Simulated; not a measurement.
Born–Oppenheimer molecular dynamics of CH$_{9}$N$_{3}$Si (14 atoms, charge 0, multiplicity 1). It starts from a rough guess of a transition structure, not a stationary point.

These are results of an electronic-structure code, UKS LDA/STO-3G, not measurements.

```
ensemble                      : NVE (velocity Verlet)
time step                     : 0.5 fs
steps asked                   : 150
starting velocities drawn for : 100 K
seed                          : 81233
```

Frames 0.5 fs apart, positions in Å.

Velocities at 5.0 fs (Å/ps):

```
Si 1.28 3.51 -6.16
H -84.97 76.90 23.22
N 2.34 0.34 -0.46
C 0.30 -0.76 1.50
H -8.89 -79.89 86.19
N 3.67 -1.54 2.43
N -2.03 -1.47 -1.28
H 1.47 -8.89 13.29
H 8.21 3.24 -0.34
H -0.29 -12.80 4.64
H 4.72 -3.55 7.08
H -18.32 -11.26 0.37
H 5.24 1.15 3.39
H -1.69 -16.50 6.25
```

```xyz
14
Properties=species:S:1:pos:R:3 time_fs=5.0 energy_less_start_eV=-1.471 T=1042
Si -0.125 0.522 -0.356
H 0.850 0.430 -1.739
N 0.725 -0.894 -0.103
C 0.638 -1.855 1.003
H 1.208 -0.794 -0.917
N 0.141 1.983 0.469
N -1.770 0.611 -0.813
H 0.937 -1.512 2.047
H -0.415 -2.239 1.177
H 1.289 -2.736 0.761
H -0.373 2.914 0.292
H 1.092 2.214 0.889
H -2.221 -0.209 -1.332
H -2.388 1.479 -0.828
14
Properties=species:S:1:pos:R:3 time_fs=5.5 energy_less_start_eV=-1.543 T=1096
Si -0.125 0.523 -0.360
H 0.805 0.470 -1.726
N 0.726 -0.894 -0.103
C 0.638 -1.855 1.004
H 1.208 -0.836 -0.879
N 0.143 1.982 0.470
N -1.771 0.610 -0.814
H 0.938 -1.516 2.052
H -0.410 -2.237 1.177
H 1.288 -2.742 0.764
H -0.370 2.910 0.295
H 1.082 2.208 0.888
H -2.218 -0.207 -1.330
H -2.388 1.470 -0.825
14
Properties=species:S:1:pos:R:3 time_fs=6.0 energy_less_start_eV=-1.775 T=1248
Si -0.124 0.526 -0.363
H 0.757 0.512 -1.709
N 0.725 -0.894 -0.101
C 0.638 -1.856 1.005
H 1.222 -0.882 -0.856
N 0.145 1.982 0.472
N -1.773 0.609 -0.815
H 0.939 -1.520 2.055
H -0.404 -2.235 1.175
H 1.287 -2.747 0.767
H -0.365 2.902 0.299
H 1.070 2.201 0.887
H -2.213 -0.202 -1.326
H -2.386 1.458 -0.821
14
Properties=species:S:1:pos:R:3 time_fs=6.5 energy_less_start_eV=-2.219 T=1526
Si -0.123 0.528 -0.368
H 0.705 0.557 -1.690
N 0.724 -0.894 -0.097
C 0.639 -1.857 1.006
H 1.251 -0.932 -0.851
N 0.147 1.982 0.473
N -1.774 0.608 -0.815
H 0.941 -1.522 2.054
H -0.398 -2.232 1.171
H 1.284 -2.750 0.771
H -0.360 2.890 0.304
H 1.058 2.193 0.886
H -2.208 -0.195 -1.321
H -2.382 1.445 -0.817
14
Properties=species:S:1:pos:R:3 time_fs=7.0 energy_less_start_eV=-2.689 T=1818
Si -0.122 0.530 -0.372
H 0.650 0.603 -1.668
N 0.722 -0.894 -0.092
C 0.639 -1.858 1.007
H 1.292 -0.987 -0.860
N 0.149 1.982 0.475
N -1.776 0.607 -0.816
H 0.943 -1.524 2.051
H -0.391 -2.230 1.167
H 1.279 -2.753 0.775
H -0.355 2.876 0.308
H 1.048 2.186 0.885
H -2.203 -0.187 -1.315
H -2.378 1.432 -0.812
14
Properties=species:S:1:pos:R:3 time_fs=7.5 energy_less_start_eV=-2.947 T=1982
Si -0.121 0.533 -0.377
H 0.594 0.650 -1.645
N 0.719 -0.894 -0.085
C 0.640 -1.859 1.008
H 1.341 -1.045 -0.875
N 0.150 1.982 0.477
N -1.778 0.605 -0.817
H 0.946 -1.525 2.046
H -0.385 -2.228 1.163
H 1.274 -2.754 0.779
H -0.350 2.860 0.312
H 1.041 2.179 0.886
H -2.197 -0.179 -1.310
H -2.375 1.420 -0.806
14
Properties=species:S:1:pos:R:3 time_fs=8.0 energy_less_start_eV=-2.917 T=1966
Si -0.120 0.536 -0.382
H 0.539 0.698 -1.623
N 0.716 -0.894 -0.079
C 0.641 -1.861 1.009
H 1.393 -1.106 -0.892
N 0.152 1.982 0.479
N -1.779 0.604 -0.817
H 0.949 -1.525 2.038
H -0.380 -2.227 1.157
H 1.268 -2.754 0.784
H -0.347 2.845 0.315
H 1.038 2.172 0.888
H -2.193 -0.172 -1.306
H -2.372 1.410 -0.800
14
Properties=species:S:1:pos:R:3 time_fs=8.5 energy_less_start_eV=-2.671 T=1813
Si -0.119 0.539 -0.387
H 0.485 0.746 -1.605
N 0.714 -0.895 -0.072
C 0.642 -1.863 1.010
H 1.442 -1.167 -0.905
N 0.153 1.982 0.481
N -1.780 0.602 -0.817
H 0.952 -1.525 2.029
H -0.376 -2.226 1.152
H 1.262 -2.753 0.788
H -0.346 2.831 0.318
H 1.040 2.166 0.893
H -2.191 -0.168 -1.304
H -2.372 1.404 -0.793
14
Properties=species:S:1:pos:R:3 time_fs=9.0 energy_less_start_eV=-2.334 T=1601
Si -0.118 0.542 -0.392
H 0.436 0.795 -1.592
N 0.712 -0.895 -0.066
C 0.643 -1.864 1.011
H 1.485 -1.225 -0.910
N 0.154 1.982 0.484
N -1.781 0.600 -0.817
H 0.957 -1.524 2.019
H -0.375 -2.227 1.147
H 1.255 -2.752 0.793
H -0.347 2.821 0.320
H 1.046 2.161 0.900
H -2.190 -0.166 -1.304
H -2.374 1.401 -0.785
14
Properties=species:S:1:pos:R:3 time_fs=9.5 energy_less_start_eV=-2.018 T=1400
Si -0.118 0.545 -0.398
H 0.391 0.844 -1.587
N 0.710 -0.896 -0.060
C 0.644 -1.866 1.012
H 1.520 -1.280 -0.908
N 0.155 1.981 0.486
N -1.782 0.597 -0.817
H 0.961 -1.521 2.009
H -0.376 -2.228 1.142
H 1.249 -2.751 0.797
H -0.352 2.815 0.321
H 1.056 2.157 0.909
H -2.192 -0.169 -1.306
H -2.378 1.402 -0.777
14
Properties=species:S:1:pos:R:3 time_fs=10.0 energy_less_start_eV=-1.793 T=1256
Si -0.117 0.548 -0.403
H 0.352 0.893 -1.591
N 0.709 -0.897 -0.055
C 0.645 -1.868 1.014
H 1.547 -1.330 -0.896
N 0.157 1.980 0.489
N -1.783 0.595 -0.816
H 0.967 -1.517 2.000
H -0.379 -2.230 1.138
H 1.244 -2.751 0.800
H -0.360 2.813 0.321
H 1.069 2.153 0.919
H -2.196 -0.174 -1.311
H -2.384 1.406 -0.767
14
Properties=species:S:1:pos:R:3 time_fs=10.5 energy_less_start_eV=-1.678 T=1181
Si -0.117 0.552 -0.408
H 0.319 0.943 -1.604
N 0.709 -0.899 -0.050
C 0.646 -1.870 1.016
H 1.564 -1.374 -0.876
N 0.158 1.979 0.491
N -1.784 0.593 -0.816
H 0.973 -1.513 1.992
H -0.384 -2.233 1.134
H 1.239 -2.752 0.803
H -0.371 2.816 0.320
H 1.082 2.150 0.929
H -2.202 -0.182 -1.318
H -2.392 1.411 -0.757
```

Of the whole run (75 fs, mean temperature of the second half 1305 K): The conserved energy stayed within 2 meV per atom of its start (net change -0.29 meV per atom), so there is no drift, though single steps change it by up to 22 meV in the whole system, a sign of fast motions only just resolved. The system heated up, since it started high on the potential surface and ran downhill. A run of 0.075 ps of so small a system gives no equilibrium averages. The orbitals stay closed-shell, which can raise the energy where a bond breaks towards radicals; this wasn't checked here. Limits of this set-up: minimal basis.

Run time: 7.6 min on 1 thread of Intel(R) Xeon(R) Platinum 8175M CPU @ 2.50GHz (Skylake/Cascade Lake), with other jobs on the host, peak memory 0.13 GiB.
